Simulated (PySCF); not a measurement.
FSn, charge +1, singlet, geometry from GFN2-xTB (such geometries of metal compounds can be far from the true shape) (core potentials on Sn).

The PySCF input:
```python
from pyscf import gto, scf, dft

mol = gto.Mole()
mol.atom = '''
    Sn   -0.00000000   -0.00000000   -0.31245265
    F     0.00000000    0.00000000    1.73584808
'''
mol.basis = 'def2-tzvp'
mol.ecp = {'Sn': 'def2-tzvp'}
mol.charge = 1
mol.verbose = 4
mol.build()

mf = dft.RKS(mol)
mf.xc = 'pbe0'
mf = mf.density_fit(auxbasis='def2-universal-jkfit')
mf.kernel()
```

### Question
What does this run give for the Mulliken (on the basis functions themselves) charges in atom order, total energy, HOMO-LUMO gap, number of basis functions, nuclear repulsion energy, HOMO energy?

### Answer

```
Item                                                                             Value
------------------------------------------------------------------  ------------------
Mulliken (on the basis functions themselves) charges in atom order  Sn1 1.40, F2 -0.40
total energy                                                              -313.8405 Eh
HOMO-LUMO gap                                                                  6.63 eV
number of basis functions                                                           81
nuclear repulsion energy                                                    51.1532 Eh
HOMO energy                                                                  -16.24 eV
```
